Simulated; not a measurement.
Species: Pa3+. Configuration: [Rn] 5f1 7f1 (not the ground configuration).

Method: scalar-relativistic Kohn-Sham, r2SCAN, spin-polarised, spherical densities, finite nucleus; open shells are filled with parallel spins first (spin-orbit coupling, left out, can overturn this in heavy ions); meta-GGA in the generalised Kohn-Sham scheme; Fermi nuclear charge, rms radius 5.6995 fm; computed with a radial shooting solver on a logarithmic mesh with Libxc functionals.

Energy parts (eV):
| part | energy |
|---|---|
| total | -739923.67 |
| kinetic | 865325.81 |
| electron-nucleus | -1865733.47 |
| Hartree | 273052.35 |
| exchange-correlation | -12568.36 |

Orbitals (lengths in bohr, moments of r in powers of bohr; <r^-3> diverges for s and p1/2; r(max) is where P^2 peaks):
1s down: occ. 1; eigenvalue (eV) -113051.2; r(max) 0.008288; <r^2> 0.0002702
1s up: occ. 1; eigenvalue (eV) -113051.2; r(max) 0.008288; <r^2> 0.0002702
2s down: occ. 1; eigenvalue (eV) -21113.94; r(max) 0.04911; <r^2> 0.004040
2s up: occ. 1; eigenvalue (eV) -21113.94; r(max) 0.04911; <r^2> 0.004040
2p down: occ. 3; eigenvalue (eV) -17619.36; <r^-3> 45370; r(max) 0.04184; <r^2> 0.003592
2p up: occ. 3; eigenvalue (eV) -17619.36; <r^-3> 45370; r(max) 0.04184; <r^2> 0.003592
3s up: occ. 1; eigenvalue (eV) -5350.731; r(max) 0.1388; <r^2> 0.02584
3s down: occ. 1; eigenvalue (eV) -5350.597; r(max) 0.1388; <r^2> 0.02584
3p up: occ. 3; eigenvalue (eV) -4374.175; <r^-3> 10980; r(max) 0.1413; <r^2> 0.02761
3p down: occ. 3; eigenvalue (eV) -4374.037; <r^-3> 10980; r(max) 0.1413; <r^2> 0.02761
3d up: occ. 5; eigenvalue (eV) -3508.196; <r^-3> 1229; r(max) 0.1156; <r^2> 0.02300
3d down: occ. 5; eigenvalue (eV) -3508.093; <r^-3> 1229; r(max) 0.1156; <r^2> 0.02300
4s up: occ. 1; eigenvalue (eV) -1387.243; r(max) 0.3096; <r^2> 0.1197
4s down: occ. 1; eigenvalue (eV) -1387.175; r(max) 0.3096; <r^2> 0.1197
4p up: occ. 3; eigenvalue (eV) -1066.863; <r^-3> 2867; r(max) 0.3301; <r^2> 0.1392
4p down: occ. 3; eigenvalue (eV) -1066.816; <r^-3> 2867; r(max) 0.3301; <r^2> 0.1392
4d up: occ. 5; eigenvalue (eV) -737.0723; <r^-3> 292.0; r(max) 0.3335; <r^2> 0.1525
4d down: occ. 5; eigenvalue (eV) -737.0163; <r^-3> 292.0; r(max) 0.3335; <r^2> 0.1525
4f up: occ. 7; eigenvalue (eV) -386.3426; <r^-3> 64.65; r(max) 0.2914; <r^2> 0.1539
4f down: occ. 7; eigenvalue (eV) -386.2275; <r^-3> 64.64; r(max) 0.2914; <r^2> 0.1539
5s up: occ. 1; eigenvalue (eV) -332.9552; r(max) 0.6474; <r^2> 0.5222
5s down: occ. 1; eigenvalue (eV) -332.5536; r(max) 0.6471; <r^2> 0.5214
5p up: occ. 3; eigenvalue (eV) -234.8133; <r^-3> 660.0; r(max) 0.7177; <r^2> 0.6615
5p down: occ. 3; eigenvalue (eV) -234.2311; <r^-3> 662.2; r(max) 0.7172; <r^2> 0.6602
5d up: occ. 5; eigenvalue (eV) -128.7167; <r^-3> 54.91; r(max) 0.8134; <r^2> 0.9269
5d down: occ. 5; eigenvalue (eV) -127.9355; <r^-3> 55.15; r(max) 0.8126; <r^2> 0.9251
6s up: occ. 1; eigenvalue (eV) -78.6008; r(max) 1.377; <r^2> 2.455
6s down: occ. 1; eigenvalue (eV) -77.8625; r(max) 1.379; <r^2> 2.475
6p up: occ. 3; eigenvalue (eV) -53.5079; <r^-3> 120.4; r(max) 1.617; <r^2> 3.475
6p down: occ. 3; eigenvalue (eV) -52.9415; <r^-3> 118.9; r(max) 1.620; <r^2> 3.494
5f up: occ. 1; eigenvalue (eV) -33.7902; <r^-3> 5.647; r(max) 1.083; <r^2> 2.292
5f down: occ. 0; eigenvalue (eV) -32.8439; <r^-3> 5.677; r(max) 1.081; <r^2> 2.279
7f up: occ. 1; eigenvalue (eV) -7.4263; <r^-3> 0.2498; r(max) 8.642; <r^2> 77.09

The highest occupied level is 7f up at -7.426 eV. The configuration is held as typed, so some empty levels lie below it. The spin density at the nucleus is -0.20 e/bohr^3 (1s 0.03, 2s -0.11, 3s -3.11, 4s 3.89, 5s -14.52, 6s 13.62). The density falls to 0.001 e/bohr^3 at r = 3.66 bohr. Spin moment in Bohr magnetons: 2.

Time and hardware: the calculation behind this took 0.29 s on one thread (processor not recorded).
